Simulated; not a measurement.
The first iterations of a band of CH4BF + H2O (10 atoms, charge 0, multiplicity 1).

Theory: RHF/def2-SVP.

```json
{"movable images": "3", "climbing image": "no", "spring": "5.0 eV/Å²", "optimiser": "quadratic models (default)", "start path": "through a guess of the saddle point", "force threshold": "0.03 eV/Å", "iteration limit": "60", "end points": "relaxed"}
```

Initial state:

```xyz
10
Properties=species:S:1:pos:R:3
B 0.053 -0.275 0.014
F 0.065 -0.800 1.242
C 1.416 -0.119 -0.762
H 1.603 -1.048 -1.313
H 1.379 0.685 -1.499
H 2.265 0.039 -0.093
H -1.019 -0.186 -0.517
O -0.066 1.908 0.924
H 0.764 2.352 1.030
H -0.385 1.742 1.801
```

Final state:

```xyz
10
Properties=species:S:1:pos:R:3
B 0.403 0.171 -0.172
F -1.735 0.975 2.636
C 1.631 0.099 -1.159
H 1.977 -0.936 -1.236
H 1.314 0.387 -2.166
H 2.481 0.724 -0.874
H -0.606 -0.446 -0.373
O 0.410 0.926 0.958
H 1.204 1.415 1.119
H -1.003 0.981 2.095
```

| iteration | highest image above the first end (eV) | largest band force component (eV/Å) |
| --- | --- | --- |
| 1 | 6.389 | 16.617 |
| 2 | 4.169 | 3.872 |
| 3 | 3.484 | 3.793 |
| 4 | 2.350 | 3.559 |
| 5 | 1.255 | 2.009 |

Q: Does the band converge within its limit, and where does its top end?

A: The run converged. It ended after 16 iterations with the highest image 0.228 eV above the first end. No image climbed, so the highest image needn't sit at the top of the path. A band with more images between the same ends climbed to 1.37 eV, so this one has probably stepped over the top. So few images can step over the top or miss a turn of the path. The orbitals stay closed-shell, which can raise the energy where a bond breaks towards radicals; this wasn't checked here.

Time of the run: 44 s on 1 thread of Intel(R) Xeon(R) 6975P-C (Granite Rapids), with other jobs on the host, peak memory 0.16 GiB.
